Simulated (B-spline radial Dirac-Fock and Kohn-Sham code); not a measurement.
**Ionisation of each subshell: Pu⁷⁴⁺**

System: plutonium as Pu⁷⁴⁺ in the configuration [Ar] 3d2; nuclear rms radius 5.8948 fm (A = 244).

Input file task.json (cfg lists n, l and occupation; rrms is the nuclear radius in fm):

```json
{"items": [{
  "Z": 94,
  "q": 74,
  "cfg": [[1, 0, 2], [2, 0, 2], [2, 1, 6], [3, 0, 2], [3, 1, 6], [3, 2, 2]],
  "A": 244,
  "rrms": 5.8948,
  "do": ["binding"]
}]}
```

Launch: `python xray_run.py task.json out`

Method: ΔSCF Dirac-Fock with Breit, self-energy and vacuum polarisation, finite nucleus, configuration average. Computed with a radial atomic solver. The model has no electron correlation. Energies are counted from the vacuum level.

All terms are in eV, carry their sign (relaxation lowers the binding energy) and add up to the binding energy; ⟨r⟩ is the mean radius of the orbital in the initial state.

| subshell | −ε (Koopmans) | relaxation | Breit | QED | binding energy | ⟨r⟩ (bohr) |
| --- | --- | --- | --- | --- | --- | --- |
| 1s | 128928.1 | -45.39 | -518.79 | -277.23 | 128086.7 | 0.013 |
| 2s | 29344.7 | -11.61 | -65.41 | -47.39 | 29220.3 | 0.054 |
| 2p1/2 | 28554.7 | -15.48 | -105.37 | -4.54 | 28429.3 | 0.044 |
| 2p3/2 | 24228.8 | -11.40 | -53.97 | -6.64 | 24156.8 | 0.054 |
| 3s | 11361.4 | -1.57 | -15.66 | -12.45 | 11331.7 | 0.136 |
| 3p1/2 | 11034.0 | -2.04 | -25.42 | -1.76 | 11004.8 | 0.127 |
| 3p3/2 | 9902.0 | -1.45 | -12.91 | -2.21 | 9885.4 | 0.143 |
| 3d | 9382.8 | -1.96 | -7.84 | 0.19 | 9373.2 | 0.126 |

For the deepest level, K (1s), the Breit terms make up -0.405 % of the binding energy, QED -0.216 % and orbital relaxation -0.035 %.

Spin-orbit splittings: 2p 4272.5 eV, 3p 1119.4 eV.

Going to the tabulated ground configuration of the next ion removes an electron from M4,5 (3d), computed at 9373.2 eV. NIST lists 9520 ± 90 eV as the ionisation energy of this species (theoretical), +146.83 eV from the computed value. Where a p, d or f shell is open in either ion the computed value averages over both j values and all terms, while the table refers to the lowest levels; that difference holds spin-orbit splitting (largest in heavy or highly charged ions), term energies where several electrons share open shells, and correlation, and it can reach 10 % or more.
